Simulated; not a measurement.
Values are calculated unless marked as measured or tabulated.
Pu, configuration [Hg] 5f6 6p5 7s2 6d1 (not the ground configuration). Level of theory: scalar-relativistic Kohn-Sham, revPBE, spin-unpolarised, spherical densities, finite nucleus; Fermi nuclear charge, rms radius 5.8948 fm (a radial shooting solver on a logarithmic mesh with Libxc functionals).

Normalised radial functions P(r) = r R(r), r in bohr:

| r | 7s |
|---|---|
| 0.000631 | 0.0169 |
| 0.001045 | 0.0233 |
| 0.001729 | 0.0309 |
| 0.002862 | 0.0385 |
| 0.004738 | 0.0427 |
| 0.00778 | 0.0366 |
| 0.01288 | 0.0111 |
| 0.02132 | -0.0340 |
| 0.03529 | -0.0636 |
| 0.05841 | -0.0095 |
| 0.09669 | 0.0865 |
| 0.1601 | -0.0077 |
| 0.2649 | -0.1141 |
| 0.4386 | 0.1409 |
| 0.726 | 0.0014 |
| 1.202 | -0.2689 |
| 1.973 | 0.1991 |
| 3.267 | 0.5777 |
| 5.407 | 0.3513 |
| 8.951 | 0.0692 |
| 14.82 | 0.0029 |

7s: eigenvalue -4.350 eV, 6 radial nodes at r = 0.0148, 0.0611, 0.157, 0.343, 0.727, 1.68 bohr, <r> = 3.95 bohr, 90 % of the charge inside 5.80 bohr.

Run time: the calculation behind this took 0.27 s (wall time) on one thread (processor not recorded).
